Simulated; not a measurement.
Results of a calculation; reference values are marked as such.
Db13+, configuration [Rn] 5f6 (the NIST ground configuration). Code: a radial shooting solver on a logarithmic mesh with Libxc functionals. Model: scalar-relativistic Kohn-Sham, BLYP, spin-polarised, spherical densities, finite nucleus; open shells are filled with parallel spins first (spin-orbit coupling, left out, can overturn this in heavy ions); Fermi nuclear charge, rms radius 5.96 fm (estimated from 0.836 A^(1/3) + 0.57 fm).

Radial electron density D(r) = 4 pi r^2 rho(r):

r (bohr),D(r) (e/bohr),spin D(r)
0.001745,80.65,-0.000166
0.002015,91.62,-0.000185
0.002327,103.1,-0.000204
0.002688,114.8,-0.000223
0.003104,126.4,-0.000240
0.003585,137.1,-0.000254
0.00414,146.5,-0.000267
0.004819,154.2,-0.000279
0.005566,158.6,-0.000291
0.006428,160.0,-0.000310
0.007423,158.1,-0.000344
0.008573,153.4,-0.000406
0.009901,147.0,-0.000511
0.01143,140.8,-0.000680
0.01321,137.1,-0.000931
0.01525,138.3,-0.00128
0.01761,146.2,-0.00171
0.02034,160.9,-0.00218
0.02349,180.1,-0.00261
0.02713,199.4,-0.00279
0.03133,212.6,-0.00228
0.03618,214.9,-0.0000943
0.04179,205.2,0.00599
0.04826,188.3,0.0209
0.05574,173.8,0.0547
0.06437,171.6,0.126
0.07434,184.3,0.265
0.08585,203.2,0.512
0.09915,212.5,0.910
0.1145,200.7,1.48
0.1322,172.0,2.17
0.1527,145.6,2.85
0.1764,139.4,3.26
0.2037,151.7,3.12
0.2352,161.6,2.31
0.2717,149.4,1.07
0.3138,116.4,0.0877
0.3624,82.53,0.195
0.4185,64.18,1.91
0.4872,59.98,5.12
0.5626,57.51,8.24
0.6498,49.22,10.00
0.7504,37.78,9.70
0.8667,28.03,7.69
1.001,20.92,5.00
1.156,14.78,2.61
1.335,8.942,1.06
1.542,4.285,0.311
1.78,1.547,0.0581
2.056,0.4047,0.00394
2.375,0.07363,-0.000999
2.743,0.008653,-0.000295
3.167,0.0006078,-0.0000324

D(r) has 4 maxima, at r = 0.00633, 0.0345, 0.0992, 0.237 bohr, and minima at 0.0137, 0.0614, 0.171 bohr, inside which lie 1.79, 10.66, 30.24 electrons.

Cost: the calculation behind this took 0.18 s on one thread (processor not recorded).
